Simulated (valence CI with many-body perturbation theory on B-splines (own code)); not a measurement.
Ra LXVIII in brief

Calculated by relativistic CI+MBPT: three valence electrons over a frozen Dirac-Fock core [Ar], a basis of 7 s, 7 p, 8 d, 6 f, 4 g, 1 h functions for each j, with the one-electron correlation potential Σ1, the two-electron term Σ2, the three-electron term Σ3, Breit, model QED; selected CI, second order for the rest, scaled by the run's own slope (own B-spline code, finite nucleus).

No measured spectrum was set against this ion. As an estimate, large intervals hold to a few tenths of a per cent, small ones and those within an open d or f shell to about a per cent. Excitations out of the core, of the other parity, are not computed and may begin above about 293 eV (a cautious bound); beyond it only levels of the ground parity were kept, without lifetimes. Only levels of the ground parity were solved; by the run's estimate the other parity begins above the list, which can be wrong where configurations are misplaced.

Levels are named by their leading jj configuration (3d3/2^4 stands for four electrons in 3d with j = 3/2), which in mixed levels can hold well under half, so a name can repeat and another be missing.

Rates and lifetimes use the calculated energies. Strong lines usually hold to 10 to 20 %, long lifetimes can be off by a factor of two.

(1) What is the ground level?

(2) What is the ionisation energy?

(3) How well does LS coupling describe the low levels?

Answers

(1) (3d3/2^3) J=3/2, composition 43 % 3d3 2D + 39 % 3d3 4F + 13 % 3d3 2P, g = 0.745.

(2) 7895 eV; NIST lists 7890 ± 40 eV (theoretical).

(3) Among the lowest 19 levels the leading LS term, summed over configurations, holds 57 % on average. For single configurations the figures are 57 % in LS and 100 % in jj coupling. Terms mix most in the J = 3/2 level at 12.069 Ry, where the leading one holds 38 %.

Cost: the calculation behind this needed 13 s of wall time on one thread of Intel Xeon at 2.3 GHz. The host was shared, so the time is rough.
